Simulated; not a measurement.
Q: Charge is removed step by step from the 3s down level of Ca, starting from [Ne] 3s(up 1, down 1) 3p6 4s2. Method: non-relativistic Kohn-Sham, PBE, spin-polarised, spherical densities, point nucleus; computed with a radial shooting solver on a logarithmic mesh with Libxc functionals. At the starting occupation the eigenvalue is -46.686 eV. Estimate the energy to remove one whole electron from this level, the eigenvalue at the end, and how far E(n) bends from a straight line.

A: Delta-SCF 53.408 eV; final eigenvalue -60.414 eV; the deviation from the straight line is -1.719 eV at 0.5 electron removed, the largest on the grid computed. Slater's transition state (half an electron removed) gives 53.338 eV. Integrating minus the eigenvalue over the occupation (Janak's theorem) gives 53.408 eV. The mean slope of the eigenvalue, de/dn, is 13.7 eV per electron.

Time and hardware: 11 timed runs behind this took 0.11 to 0.13 s of wall time each (median 0.12 s), on one thread (processor not recorded).
